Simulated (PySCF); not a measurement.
**The third ionisation energy along group 16**

Calculated with PySCF 2.14 from differences of total energies of unrestricted determinants, without spin-orbit coupling. Values in eV. The last column holds reference values (NIST; (s) semi-empirical, (t) theoretical, else measured). Unmarked ones compare directly (S terms, centres of terms, or small fine structure); those marked * lie between the lowest fine-structure levels and include a spin-orbit shift.

```csv
element,configurations,LDA,PBE0,r2SCAN,MP2 (valence),SCS-MP2 (valence),CCSD(T) (valence),reference
"O (aug-cc-pVTZ-DK, spin-free X2C)",[He] 2s2 2p2 → [He] 2s2 2p1,55.382,55.269,55.572,54.959,54.815,54.757,54.936 (s) *
"S (aug-cc-pVTZ-DK, spin-free X2C)",[Ne] 3s2 3p2 → [Ne] 3s2 3p1,34.866,34.868,35.022,34.626,34.531,n/a,34.86 ± 0.04 (s) *
"Se (aug-cc-pVTZ-DK, spin-free X2C)",[Ar] 3d10 4s2 4p2 → [Ar] 3d10 4s2 4p1,31.757,31.631,31.829,31.392,31.316,31.448,31.697 ± 0.019 *
"Te (aug-cc-pVTZ-DK3, spin-free X2C)",[Kr] 4d10 5s2 5p2 → [Kr] 4d10 5s2 5p1,27.719,27.554,27.675,27.290,27.228,27.346,27.84 ± 0.04 *
"Po (aug-cc-pVTZ-DK3, spin-free X2C)",[Xe] 4f14 5d10 6s2 6p2 → [Xe] 4f14 5d10 6s2 6p1,26.399,26.207,26.288,25.912,25.855,25.961,27.3 ± 0.7 (s) *
```

For Po a determinant mixes LS terms or the coupling is close to jj, so these rows are model values.

"Valence" correlates the outer s and p shells and, in groups 3 to 12 and the f block, the outer d or f shell, open or full, or the next shell where the ion has no valence electron left; the wider scheme adds the next inner shell.
